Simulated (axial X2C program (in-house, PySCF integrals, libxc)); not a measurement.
# Spin–orbit effects down a group: molecules with H, CCSD(T)

Computed with an axial X2C code built on PySCF integrals, spin-free (one-electron X2C) or two-component (2c: spin–orbit coupling with atomic mean-field Coulomb and Gaunt terms, which also bring small scalar terms), in Dyall basis sets with cores contracted in-house; open shells are unrestricted.

Basis sets: Cd dyall-cv3z, Cn dyall-cv3z, H dyall-v3z, Hg dyall-cv3z. Frozen shells (counts by l): CdH Cd 4s3p1d, H none, 13 electrons correlated; HgH Hg 5s4p2d1f, H none, 13 electrons correlated; CnH Cn 6s5p3d2f, H none, 13 electrons correlated. Coupled cluster in natural virtuals with an MP2 remainder. Where the outer core of a metal is frozen, bonds come out longer and ionisation energies lower.

```json
{"molecule": "CdH", "spin-free state": "M_S = 1/2, Λ = 0", "Re (Å)": "1.762", "ωe (cm⁻¹)": "1452.4", "De (eV)": "0.73", "2c state": "Ω = 1/2", "Re 2c (Å)": "1.763", "ωe 2c (cm⁻¹)": "1451.9", "De 2c (eV)": "0.73"}
{"molecule": "HgH", "spin-free state": "M_S = 1/2, Λ = 0", "Re (Å)": "1.758", "ωe (cm⁻¹)": "1341.8", "De (eV)": "0.38", "2c state": "Ω = 1/2", "Re 2c (Å)": "1.742", "ωe 2c (cm⁻¹)": "1387.0", "De 2c (eV)": "0.41"}
{"molecule": "CnH", "spin-free state": "M_S = 1/2, Λ = 0", "Re (Å)": "1.809", "ωe (cm⁻¹)": "1074.7", "De (eV)": "0.10", "2c state": "Ω = 1/2", "Re 2c (Å)": "1.644", "ωe 2c (cm⁻¹)": "1796.7", "De 2c (eV)": "0.55"}
```

Work out the shifts from the spin-free to the two-component result.



```json
{"molecule": "CdH", "2c state": "Ω = 1/2", "ΔRe (Å)": "0.001", "Δωe (cm⁻¹)": "-0.5", "ΔDe (eV)": "0.00"}
{"molecule": "HgH", "2c state": "Ω = 1/2", "ΔRe (Å)": "-0.016", "Δωe (cm⁻¹)": "45.2", "ΔDe (eV)": "0.03"}
{"molecule": "CnH", "2c state": "Ω = 1/2", "ΔRe (Å)": "-0.165", "Δωe (cm⁻¹)": "722.0", "ΔDe (eV)": "0.45"}
```

Shifts of one unit in the last digit are rounding.

Each entry is the lowest single determinant of a limited PBE0 search at one distance. De goes to single-determinant-based atoms at the same level (for ions the charge split of lowest energy) and is withheld (n/a) where an atom does not fit its ground term or J level. Main or longest-lived isotopes.

Run times: 6 timed runs behind this (inputs of 2 atoms) needed 26 s to 2.1 min of wall time each (median 42 s), on one thread of various Arm Neoverse and Intel Xeon processors. The hosts were shared with other jobs, which can slow a run.
